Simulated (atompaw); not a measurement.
## Logarithmic derivatives: krypton (Kr), PAW (atompaw)

- Element: Kr
- Generator: atompaw 4.2.0.5
- Type: PAW
- Functional: PBE
- Relativity: scalar-relativistic
- Frozen core: [Ar]
- Valence charge: 18
- Reference configuration: 3d10 4s2 4p6
- Partial waves: 4s (bound): rc 1.45 bohr; 4s channel at 0.9 Ry: rc 1.45 bohr; 4p (bound): rc 1.45 bohr; 4p channel at 0.65 Ry: rc 1.45 bohr; 3d (bound): rc 0.70 bohr; 3d channel at -4.75 Ry: rc 0.70 bohr
- Local potential: troulliermartins scheme with l = 3 at 1 Ry, radius 1.05 bohr
- Core correction: smooth core density matched at 1.20 bohr
- Augmentation charge: besselshape compensation charge, radius 1.45 bohr; PAW radius 1.45 bohr; waves and projectors: custom rrkj gramschmidtortho

The phase is arctan(r·u′/u) with u = r·R(r), unwrapped; energies in Ry, scanned from -8 to 5 Ry. A pole is an energy at which the radial function vanishes at the test radius. The pseudo phase is shifted by a multiple of π to meet the all-electron one at the reference energy, and phase errors are pseudo minus all-electron; the curves can meet again beyond the range given. Levels narrower than the energy grid can be missing from the lists of poles.

```tsv
channel	radius (bohr)	reference energy (Ry)	poles, all-electron	poles, pseudo	unbroken range about the reference energy with phases within 0.05 rad	phase error 1 Ry above the reference energy (rad)
s	1.45	-1.69	none	none	the whole range	-0.000
p	1.45	-0.68	none	none	the whole range	-0.000
d	1.45	-5.98	-5.79	-5.79	the whole range	+0.000
```

Note: ghost state, extra bound levels that the all-electron valence spectrum of the same l lacks: s at -192.6 eV. A true bound ghost makes a file unfit for plane-wave use.

Phases in the s channel:

```csv
E (Ry),all-electron,pseudo
-8.00,1.240,1.240
-7.52,1.221,1.221
-7.04,1.199,1.199
-6.56,1.173,1.173
-6.08,1.142,1.141
-5.60,1.103,1.103
-5.12,1.054,1.054
-4.64,0.992,0.992
-4.16,0.909,0.908
-3.68,0.794,0.794
-3.20,0.631,0.630
-2.72,0.396,0.396
-2.24,0.076,0.076
-1.76,-0.293,-0.293
-1.28,-0.626,-0.626
-0.80,-0.876,-0.876
-0.32,-1.050,-1.050
0.16,-1.173,-1.173
0.64,-1.262,-1.262
1.12,-1.328,-1.328
1.60,-1.380,-1.380
2.08,-1.422,-1.422
2.56,-1.456,-1.456
3.04,-1.485,-1.485
3.52,-1.510,-1.510
4.00,-1.532,-1.532
4.48,-1.551,-1.551
4.96,-1.569,-1.569
```

The atompaw run behind this took 3.6 s (wall time) on one thread (processor not recorded).
